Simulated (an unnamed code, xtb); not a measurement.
Two structures of CH2ClISi

We compare a, a singlet given by its coordinates, with b, `C=[Si](Cl)I`, a singlet. Both are isolated molecules in the gas phase, relaxed with PBE0-D3(BJ)/def2-SVP.

a (Å):

```json
{"atom": "C", "x (Å)": "0.9496", "y (Å)": "-0.4647", "z (Å)": "-0.6064"}
{"atom": "Cl", "x (Å)": "-1.2733", "y (Å)": "-0.9385", "z (Å)": "1.4118"}
{"atom": "I", "x (Å)": "1.6032", "y (Å)": "1.3592", "z (Å)": "0.4066"}
{"atom": "Si", "x (Å)": "-0.8632", "y (Å)": "0.1262", "z (Å)": "-0.3656"}
{"atom": "H", "x (Å)": "1.3750", "y (Å)": "-0.4088", "z (Å)": "-1.6175"}
{"atom": "H", "x (Å)": "1.3362", "y (Å)": "-1.3188", "z (Å)": "-0.0341"}
```

Close contacts (Å): C1–I3 2.19, C1–Si4 1.92, Cl2–Si4 2.11, I3–Si4 2.86, C1–H5 1.10, C1–H6 1.10.

b (Å):

```xyz
6

C    -1.6725    1.4848   -0.0113
Cl   -1.0100    1.0878   -3.2193
I     1.8247    0.9204   -0.8624
Si   -0.5331    1.2108   -1.2360
H    -2.7323    1.6089   -0.2466
H    -1.3636    1.5416    1.0348
```

Estimate E(b) − E(a) at the level CCSD(T)/def2-SVP + ΔMP2/def2-TZVPP.

Calculated at CCSD(T)/def2-SVP + ΔMP2/def2-TZVPP: E(b) − E(a) = −0.531 eV, so structure b lies lower.

How the difference moves with the method:

| level | geometry | E(b) − E(a) (eV) | departure from the last row (eV) | job, with rough time for the two |
| --- | --- | --- | --- | --- |
| PBE0-D3(BJ)/def2-SVP | PBE0-D3(BJ)/def2-SVP | −0.547 | −0.016 | optimisation, 2.2 min |
| HF/def2-SVP | PBE0-D3(BJ)/def2-SVP | −0.560 | −0.029 | part of the CCSD(T) run |
| MP2/def2-SVP | PBE0-D3(BJ)/def2-SVP | −0.700 | −0.169 | part of the CCSD(T) run |
| CCSD(T)/def2-SVP | PBE0-D3(BJ)/def2-SVP | −0.588 | −0.057 | single point |
| CCSD(T)/def2-SVP + ΔMP2/def2-TZVPP | PBE0-D3(BJ)/def2-SVP | −0.531 |  | single point, 69 s |

The levels shown agree on the order. The largest departure from CCSD(T)/def2-SVP + ΔMP2/def2-TZVPP is that of MP2/def2-SVP, 0.169 eV. Levels run at GFN2-xTB geometries aren't shown. The last row adds to CCSD(T) the change of the MP2 difference between the two basis sets, here +0.057 eV.

With harmonic frequencies from PBE0-D3(BJ)/def2-SVP (ideal gas, rigid rotor, one conformer each, 298.15 K, 1 atm): the zero-point term adds −0.023 eV; ΔH is −0.548 and ΔG −0.554 eV.

The correlated steps freeze 15 core orbitals; the filled d shell of I is correlated, in a basis made for valence electrons. Atoms past krypton carry core potentials in the def2 sets and no spin–orbit term is included. Mirror images aren't counted in ΔG. Run with the unnamed code; the last row on 1 thread of Intel(R) Xeon(R) Processor @ 2.50GHz (Skylake/Cascade Lake) on a shared host.

Cost: 14 timed runs behind this (inputs of 6 atoms), on one thread of Intel Xeon at 2.5 GHz (Skylake/Cascade Lake). The machines were shared, and the unnamed code was a development build.
